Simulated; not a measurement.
Kinetic energies: the exact non-interacting value of the Kohn-Sham orbitals and orbital-free approximations, in hartree. Species: Lr3+ [Rn] 5f14; Cu [Ar] 3d10 4s1; Rg [Rn] 5f14 6d10 7s1; Te+ [Kr] 4d10 5s2 5p3. Calculated with a radial shooting solver on a logarithmic mesh with Libxc functionals: non-relativistic Kohn-Sham, PBE, spin-polarised, spherical densities, point nucleus. Every spin shell is full or empty, so the densities are truly spherical. Functionals are evaluated on that one density, not self-consistently.

functional         Lr3+       Cu       Rg      Te+
exact           33555.6  1639.11  40074.9  6611.02
Thomas-Fermi      32132   1533.3    38415   6265.1
von Weizsacker    10907   818.53    12700   2712.4
TF + vW/9         33344   1624.3    39826   6566.5
TF + vW/5         34314   1697.0    40955   6807.6
LC94              33570   1636.8    40092   6615.6
revAPBEK          33615   1642.3    40143   6630.5
Thakkar           33275   1629.7    39731   6572.4
PG1               37335   1946.1    44459   7592.1
DePristo-Kress    33491   1635.5    39996   6604.5
Ernzerhof         33406   1630.7    39896   6584.4

Time and hardware: 4 timed runs behind this needed 0.21 to 0.36 s of wall time each, on one thread (processor not recorded).
